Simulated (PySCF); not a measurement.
Isomers of C6H10ClNSi, mass 159.027 u with the commonest isotopes. Theory: PBE0/pcSseg-1 in PySCF (dipole) on a GFN2-xTB geometry, gas phase. One conformer each, none proved a minimum here; rigid rotors.

Problem. Order these by rotational constant B, smallest first.
A. `[CH2:1]=[N:2][C@@H:3]1[CH:4]=[CH:5][CH2:6][CH2:7][Si@@H:8]1[Cl:9]` with C1–N2–C3–C4 -139°, N2–C3–C4–C5 -172°, C4–C5–C6–C7 58°, C5–C6–C7–Si8 -53°, C6–C7–Si8–Cl9 126°
B. `[CH2:1]=[CH:2][SiH2:3][C@H:4]([CH2:5][Cl:6])[CH2:7][C:8]#[N:9]` with C1–C2–Si3–C4 -129°, C2–Si3–C4–C5 -43°, Si3–C4–C5–Cl6 -51°, Si3–C4–C7–C8 -172°
C. `[CH2:1]=[N:2][C@:3]1([CH3:4])[CH:5]=[C:6]([Cl:7])[CH2:8][SiH2:9]1` with C1–N2–C3–C4 142°, N2–C3–C5–C6 -108°, C5–C6–C8–Si9 -5°, C6–C8–Si9–C3 8°, N2–C3–Si9–C8 113°
D. `[CH3:1][SiH2:2][CH2:3]/[C:4]([Cl:5])=[CH:6]/[CH2:7][C:8]#[N:9]` with C1–Si2–C3–C4 -176°, Si2–C3–C4–Cl5 -71°, C4–C6–C7–C8 -106°

Solution. D (484.7 MHz), B (674.2 MHz), C (817.3 MHz), A (1148 MHz).

Problem. Order these by dipole moment, largest first.
A. `[CH2:1]=[N:2][C@:3]1([CH3:4])[CH:5]=[C:6]([Cl:7])[CH2:8][SiH2:9]1` with C1–N2–C3–C4 142°, N2–C3–C5–C6 -108°, C5–C6–C8–Si9 -5°, C6–C8–Si9–C3 8°, N2–C3–Si9–C8 113°
B. `[CH3:1][SiH2:2][CH2:3]/[C:4]([Cl:5])=[CH:6]/[CH2:7][C:8]#[N:9]` with C1–Si2–C3–C4 -176°, Si2–C3–C4–Cl5 -71°, C4–C6–C7–C8 -106°
C. `[CH2:1]=[CH:2][SiH2:3][C@H:4]([CH2:5][Cl:6])[CH2:7][C:8]#[N:9]` with C1–C2–Si3–C4 -129°, C2–Si3–C4–C5 -43°, Si3–C4–C5–Cl6 -51°, Si3–C4–C7–C8 -172°
D. `[CH2:1]=[N:2][C@@H:3]1[CH:4]=[CH:5][CH2:6][CH2:7][Si@@H:8]1[Cl:9]` with C1–N2–C3–C4 -139°, N2–C3–C4–C5 -172°, C4–C5–C6–C7 58°, C5–C6–C7–Si8 -53°, C6–C7–Si8–Cl9 126°

Solution. B (4.75 D), C (3.85 D), D (2.72 D), A (0.85 D).

Problem. Order these by out-of-plane moment Σ m c² = (Ia + Ib − Ic)/2, smallest first.
A. `[CH2:1]=[N:2][C@:3]1([CH3:4])[CH:5]=[C:6]([Cl:7])[CH2:8][SiH2:9]1` with C1–N2–C3–C4 142°, N2–C3–C5–C6 -108°, C5–C6–C8–Si9 -5°, C6–C8–Si9–C3 8°, N2–C3–Si9–C8 113°
B. `[CH3:1][SiH2:2][CH2:3]/[C:4]([Cl:5])=[CH:6]/[CH2:7][C:8]#[N:9]` with C1–Si2–C3–C4 -176°, Si2–C3–C4–Cl5 -71°, C4–C6–C7–C8 -106°
C. `[CH2:1]=[CH:2][SiH2:3][C@H:4]([CH2:5][Cl:6])[CH2:7][C:8]#[N:9]` with C1–C2–Si3–C4 -129°, C2–Si3–C4–C5 -43°, Si3–C4–C5–Cl6 -51°, Si3–C4–C7–C8 -172°
D. `[CH2:1]=[N:2][C@@H:3]1[CH:4]=[CH:5][CH2:6][CH2:7][Si@@H:8]1[Cl:9]` with C1–N2–C3–C4 -139°, N2–C3–C4–C5 -172°, C4–C5–C6–C7 58°, C5–C6–C7–Si8 -53°, C6–C7–Si8–Cl9 126°

Solution. B (47.77 u·Å²), C (60.33 u·Å²), D (73.28 u·Å²), A (105.42 u·Å²).

| SMILES | point group | Ia (u·Å²) | Ib (u·Å²) | Ic (u·Å²) | κ | μa (D) | μb (D) | μc (D) |
| --- | --- | --- | --- | --- | --- | --- | --- | --- |
| C[SiH2]C/C(Cl)=C/CC#N | C1 | 199.49 | 1042.65 | 1146.61 | -0.96 | 4.33 | 0.80 | 1.79 |
| C=N[C@]1(C)C=C(Cl)C[SiH2]1 | C1 | 285.60 | 618.35 | 693.10 | -0.83 | 0.22 | 0.67 | 0.47 |
| C=N[C@@H]1C=CCC[Si@@H]1Cl | C1 | 379.91 | 440.31 | 673.65 | 0.37 | 1.31 | 1.24 | 2.04 |
| C=C[SiH2][C@H](CCl)CC#N | C1 | 289.11 | 749.57 | 918.02 | -0.79 | 3.70 | 1.06 | 0.18 |

Run times: 4 timed runs behind this (PBE0/pcSseg-1 NMR shielding; inputs of 19 atoms) took 24 s to 2.3 min of wall time each, on one thread of various AMD EPYC, Arm Neoverse and Intel Xeon processors. The hosts were shared with other jobs.
